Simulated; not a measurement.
Values are calculated unless marked as measured or tabulated.
All-electron atom: Pa4+ in [Rn] 5f1. Level of theory: Dirac Kohn-Sham, LDA (Slater exchange, Perdew-Wang correlation), spin-unpolarised, spherical densities, finite nucleus; open shells fill j = l - 1/2 first; Fermi nuclear charge, rms radius 5.6995 fm (a radial shooting solver on a logarithmic mesh with Libxc functionals).

Radial electron density D(r) = 4 pi r^2 rho(r):

```
   r/bohr * D(r) (the largest magnitude, 174, reaches the edge; | marks zero)
 0.002069 |                *
 0.002782 |                      *
  0.00374 |                             *
 0.004988 |                                    *
 0.006707 |                                         *
 0.009017 |                                           *
  0.01203 |                                          *
  0.01617 |                                       *
  0.02174 |                                       *
    0.029 |                                              *
  0.03898 |                                                      *
  0.05241 |                                                    *
  0.07047 |                                            *
  0.09398 |                                                *
   0.1264 |                                                    *
   0.1699 |                                       *
   0.2266 |                                *
   0.3046 |                                     *
   0.4096 |                         *
   0.5463 |             *
   0.7345 |          *
   0.9875 |      *
    1.328 |   *
    1.771 | *
    2.381 |*
    3.201 *
    4.269 *
    5.739 *
```

D(r) has 4 maxima, at r = 0.00902, 0.0429, 0.119, 0.297 bohr, and minima at 0.0184, 0.0757, 0.213 bohr, inside which lie 2.07, 10.95, 30.18 electrons.

Time and hardware: the run behind this took 0.24 s (wall time) on one thread (processor not recorded).
